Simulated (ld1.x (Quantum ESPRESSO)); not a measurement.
# lead (Pb): PAW pseudisation with PBE, fully relativistic reference atom.

ld1.x (Quantum ESPRESSO) 7.5 input, shortened:

```
&input
   title='Pb', zed=82., rel=2, dft='PBE', iswitch=3,
   config='[Xe] 4f14 5d10 6s2 6p2', rel_dist='average'
 /
 &inputp
   pseudotype=3, lpaw=.true., tm=.true., lloc=-1, rcloc=1.45,
   nlcc=.true., new_core_ps=.true.,
   which_augfun='BG', rmatch_augfun=1.75
 /
6
6S  1  0   2.00   0.00  1.65  1.80  0.0
6S  1  0   0.00  -0.35  1.65  1.80  0.0
6P  2  1   2.00   0.00  1.70  1.95  0.0
6P  2  1   0.00   0.05  1.70  1.95  0.0
5D  3  2  10.00   0.00  1.95  2.30  0.0
5D  3  2   0.00  -1.10  1.95  2.30  0.0
 &test
   configts(1)='5d10 6s2 6p2'
 /
```

Open shells are filled in proportion to 2j + 1 (rel_dist='average').

All-electron outer shells of the reference configuration (PBE, scalar-relativistic, ld1.x):

| shell | level (eV) | outermost node (bohr) | outermost maximum (bohr) |
| --- | --- | --- | --- |
| 4f | -132.89 | – | 0.35 |
| 5p | -85.83 | 0.49 | 0.88 |
| 5d | -21.18 | 0.52 | 1.07 |
| 6s | -12.04 | 1.01 | 1.95 |
| 6p | -3.50 | 1.18 | 2.67 |

Q: Does the generator finish with these settings?

A: No. ld1.x (Quantum ESPRESSO) 7.5 stopped with "new_paw_hamiltonian: negative rho": the pseudo-density turned negative during the self-consistent test, most likely because a state had been found with a wrong node count and its wave set to zero before. Before that it printed "Warning: n=1, l=0 expected 0 nodes, found 1".

Time and hardware: the calculation behind this lasted 1.3 s of wall time on one thread (processor not recorded).
